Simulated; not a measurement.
The numbers below are computed, except where a source is named.
All-electron atom: Cd XVIII in [Ar] 3d10 4s2 4f1 (not the ground configuration).

Code: a radial shooting solver on a logarithmic mesh with Libxc functionals. Model: Dirac Kohn-Sham, LDA (Slater exchange, Perdew-Zunger correlation), spin-unpolarised, spherical densities, point nucleus; open shells are shared between the two j in proportion to 2j + 1.

Energy parts (eV):
total: -148927.967
kinetic: 156279.277
electron-nucleus: -347165.801
Hartree: 45607.004
exchange-correlation: -3648.447

Orbitals (lengths in bohr, moments of r in powers of bohr; r(90%) holds 90 % of the orbital's charge):
orbital	occ.	eigenvalue (eV)	<1/r>	r(90%)	<r^2>
1s1/2	2	-26937.84	50.60	0.0546	0.001252
2s1/2	2	-4380.910	11.70	0.203	0.02036
2p1/2	2	-4113.852	11.68	0.182	0.01517
2p3/2	4	-3921.117	10.94	0.189	0.01648
3s1/2	2	-1159.079	4.148	0.522	0.1440
3p1/2	2	-1051.945	4.063	0.519	0.1383
3p3/2	4	-1016.575	3.883	0.534	0.1467
3d3/2	4	-827.4598	3.737	0.512	0.1254
3d5/2	6	-820.1339	3.691	0.517	0.1278
4s1/2	2	-477.4807	1.839	1.10	0.6690
4f5/2	0.428571	-290.8251	1.344	1.27	0.8336
4f7/2	0.571429	-290.5561	1.342	1.28	0.8361

The highest occupied level is 4f7/2 at -290.56 eV. The density falls to 0.001 e/bohr^3 at r = 1.82 bohr. Summed over all electrons, <r^2> = 4.732 bohr^2, which gives a Langevin (diamagnetic) susceptibility term of -3.75 x 10^-6 cm^3/mol.

The run behind this took 0.13 s on one thread (processor not recorded).
